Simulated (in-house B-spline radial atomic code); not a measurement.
Inner levels of curium as electrons are removed. A shift is the extra binding of the orbital against the neutral atom ([Rn] 5f7 6d1 7s2). Computed with an all-electron radial atomic-structure program (B-spline basis): non-relativistic Hartree-Fock, average of the configuration, point nuclei.

This level leaves out relativity, spin-orbit splitting included, which matters for heavy ions.

```tsv
ion	configuration	shift of 3d (eV)	shift of 2p (eV)	shift of 2s (eV)	radius of 3d (bohr)	radius of 2p (bohr)	radius of 2s (bohr)	Σ<r²> (bohr²)	change of density at nucleus (bohr⁻³)
Cm48+	[Kr] 4d10 4f2	2168.18	2205.28	2205.34	0.13231	0.055481	0.065764	2.632	-175.48
Cm49+	[Kr] 4d10 4f1	2264.3	2303.2	2303.63	0.13218	0.055483	0.065765	2.5201	-100.16
Cm50+	[Kr] 4d10	?	?	?	?	?	?	?	?
Cm51+	[Kr] 4d9	?	?	?	?	?	?	?	?
Cm52+	[Kr] 4d8	2548.43	2606.65	2605.74	0.13192	0.055467	0.065748	2.1674	163.98
Cm53+	[Kr] 4d7	2643.1	2710.32	2708.52	0.13178	0.055458	0.065739	2.049	259.76
Cm54+	[Kr] 4d6	2738.64	2815.08	2812.35	0.13163	0.055449	0.065729	1.9329	357.09
Cm55+	[Kr] 4d5	2835.04	2920.91	2917.23	0.13148	0.055439	0.065719	1.8191	455.94
Cm56+	[Kr] 4d4	2932.3	3027.81	3023.15	0.13133	0.05543	0.065709	1.7074	556.32
Cm57+	[Kr] 4d3	?	?	?	?	?	?	?	?
Cm58+	[Kr] 4d2	3129.39	3244.83	3238.13	0.13102	0.055409	0.065687	1.4903	761.71
Cm59+	[Kr] 4d1	3229.22	3354.94	3347.18	0.13086	0.055399	0.065676	1.3848	866.7
Cm60+	[Ar] 3d10 4s2 4p6	3329.9	3466.12	3457.28	0.1307	0.055388	0.065665	1.2813	973.25
Cm61+	[Ar] 3d10 4s2 4p5	3427.13	3573.32	3563.04	0.13056	0.05538	0.065652	1.1716	1085.4
Cm62+	[Ar] 3d10 4s2 4p4	3525.01	3681.33	3669.6	0.13042	0.055369	0.065639	1.0634	1198.94
```

Problem. Fill in the row of Cm50+.

Solution. shift of 3d (eV): 2361.69; shift of 2p (eV): 2402.54; shift of 2s (eV): 2403.34; radius of 3d (bohr): 0.13205; radius of 2p (bohr): 0.055485; radius of 2s (bohr): 0.065767; Σ<r²> (bohr²): 2.4113; change of density at nucleus (bohr⁻³): -23.016.

Problem. Fill in the row of Cm51+.

Solution. shift of 3d (eV): 2454.62; shift of 2p (eV): 2504.05; shift of 2s (eV): 2504.01; radius of 3d (bohr): 0.13206; radius of 2p (bohr): 0.055476; radius of 2s (bohr): 0.065758; Σ<r²> (bohr²): 2.2882; change of density at nucleus (bohr⁻³): 69.716.

Problem. Fill in the row of Cm57+.

Solution. shift of 3d (eV): 3030.42; shift of 2p (eV): 3135.78; shift of 2s (eV): 3130.12; radius of 3d (bohr): 0.13118; radius of 2p (bohr): 0.05542; radius of 2s (bohr): 0.065698; Σ<r²> (bohr²): 1.5978; change of density at nucleus (bohr⁻³): 658.26.

Time and hardware: 16 timed runs behind this took 0.04 to 0.15 s of wall time each (median 0.07 s), on one thread (processor not recorded).
